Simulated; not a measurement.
The numbers below are computed, except where a source is named.
Task: Code: a radial shooting solver on a logarithmic mesh with Libxc functionals. Model: scalar-relativistic Kohn-Sham, LDA (Slater exchange, Perdew-Wang correlation), spin-polarised, spherical densities, finite nucleus; Fermi nuclear charge, rms radius of each element as measured or else 0.836 A^(1/3) + 0.57 fm. Response by self-consistent Sternheimer equations with the Hartree and adiabatic LDA kernel, the relativistic mass of each level held fixed and spin-orbit coupling left out. Estimate the static dipole polarisabilities of F7+ ([He]) and B3+ ([He]) and the C6 coefficients of the three pairs.

Result: alpha = 0.001671 and 0.02092 bohr^3; C6 = 0.00006289 (F7+-F7+), 0.0003582 (F7+-B3+), 0.002835 (B3+-B3+) hartree bohr^6.

Timing: of two timed runs behind this, the shorter took 0.1 s of wall time and the longer 0.11 s, on one thread (processor not recorded).
